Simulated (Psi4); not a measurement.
H$_{4}$F$_{2}$Ga$_{2}$, singlet, at a GFN2-xTB geometry (such geometries of metal compounds can be far from the true shape). Base run: HF/STO-3G in Psi4 1.11.

Here is a job for Psi4.
```
memory 2 GB

molecule mol {
0 1
  Ga    1.564462    0.013201    0.000685
  Ga   -1.564462   -0.013201   -0.000685
  F    -0.010477    1.241196    0.009028
  H     2.158458    0.007958    1.410900
  H     2.159519    0.028478   -1.409009
  F     0.010477   -1.241196   -0.009028
  H    -2.159519   -0.028478    1.409009
  H    -2.158458   -0.007958   -1.410900
}

set basis sto-3g
set reference rhf

energy('scf')
print_variables()
```

Variants of this job, named by their change:

| change | basis functions | E (Eh) |
|---|---|---|
| base | 50 | -4000.26291 |
| basis = cc-pVDZ-DK; relativity = spin-free X2C (with scf_type pk) | 102 | -4085.72716 |
| basis = cc-pVTZ-DK; relativity = none (with scf_type pk) | 202 | -4025.92490 |
| basis = cc-pVDZ-DK; relativity = none (with scf_type pk) | 102 | -4027.80347 |
| basis = cc-pVTZ-DK; relativity = spin-free X2C (with scf_type pk) | 202 | -4085.97592 |

Absolute energies of different levels of theory aren't comparable as measures of quality.

Basis sets contracted for a relativistic Hamiltonian are a mismatch without it, so the rows without relativity aren't non-relativistic limits. No row has spin-orbit coupling; sets with core potentials leave out the core electrons.
